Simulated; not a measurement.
Q: The mean radii <r> (bohr) of the occupied orbitals of an atom or ion are listed with their occupations. Method: Dirac Kohn-Sham, BLYP, spin-unpolarised, spherical densities, finite nucleus; Fermi nuclear charge, rms radius of each element as measured or else 0.836 A^(1/3) + 0.57 fm; computed with a radial shooting solver on a logarithmic mesh with Libxc functionals.

orbital  occ.       <r>
1s1/2       2  0.009154
2s1/2       2   0.03748
2p1/2       2   0.02864
2p3/2       4   0.04280
3s1/2       2    0.1000
3p1/2       2   0.09191
3p3/2       4    0.1172
3d3/2       4   0.09963
3d5/2       6    0.1063
4s1/2       2    0.2148
4p1/2       2    0.2096
4p3/2       4    0.2552
4d3/2       4    0.2462
4d5/2       6    0.2579
4f5/2       6    0.2368
4f7/2       8    0.2423
5s1/2       2    0.4224
5p1/2       2    0.4269
5p3/2       4    0.5144
5d3/2       4    0.5393
5d5/2       6    0.5642
6s1/2       2    0.8415
6p1/2       2    0.8856
5f5/2       6    0.6327
5f7/2       8    0.6473
6p3/2       3     1.091
6d3/2       4     1.291
6d5/2       6     1.359
7s1/2       1     1.767

Name the element and its charge.

A: Z = 116, livermorium, charge +6: Lv6+ in [Hg] 5f14 6p(1/2: 2, 3/2: 3) 6d10 7s1. The 1s radius gives Z: for a bare nucleus <r> = (2 gamma + 1)/(2Z) with gamma = sqrt(1 - (Z/c)^2), 0.0089 bohr for Z = 116, and screening makes it slightly larger (0.009154 here). The occupations add up to 110, and the charge is Z minus that.

Timing: the run behind this took 0.19 s of wall time on one thread (processor not recorded).
